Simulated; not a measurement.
C2H5BClF, SMILES `BC(F)CCl`. The species carries charge 0 and has multiplicity 1.

```
atom    x (Å)    y (Å)    z (Å)
  B1  -0.0080   1.3149   0.7651
  C2   0.3391   0.2574  -0.3249
  F3   0.2090   0.7245  -1.6229
  C4  -0.3697  -1.0678  -0.1876
 Cl5   0.3410  -2.3338  -1.2202
  H6  -0.2049   2.4525   0.4703
  H7  -0.0007   0.9700   1.9094
  H8   1.4199   0.0774  -0.1519
  H9  -1.4158  -0.9769  -0.4790
 H10  -0.3101  -1.4181   0.8418
```

**Question.** List the harmonic frequencies (cm⁻¹, unscaled) at PBE0-D4/def2-TZVP. (Estimate.)

**Answer.** The calculation gave: 101, 166, 253, 311, 400, 448, 716, 781, 828, 868, 1025, 1075, 1134, 1177, 1234, 1245, 1328, 1335, 1456, 2604, 2701, 2930, 3101, 3164.

**Question.** Is this a minimum?

**Answer.** Yes, all 24 modes are real.

**Question.** Give the ideal-gas thermochemistry at 298.15 K and 1 bar (rigid rotor, harmonic oscillator; point group C1, symmetry number 1).

**Answer.** Zero-point energy 181.7 kJ/mol; H(298) − E = 200.3 kJ/mol; entropy 327.0 J/(mol·K), of which translation 165.6, rotation 111.3, vibration 50.1; G(298) − E = 102.8 kJ/mol.

**Question.** Rotational constants (cm⁻¹)?

**Answer.** 0.2822, 0.07453, 0.06236.

Wall-clock times of runs on this molecule (10 atoms): PBE0-D4/def2-TZVP relaxation, 34 s; PBE0-D4/def2-TZVP vibrational analysis, 64 s. They ran on 4 threads of Arm Neoverse V1 (where recorded). Some hosts were shared, and the program was a development build.
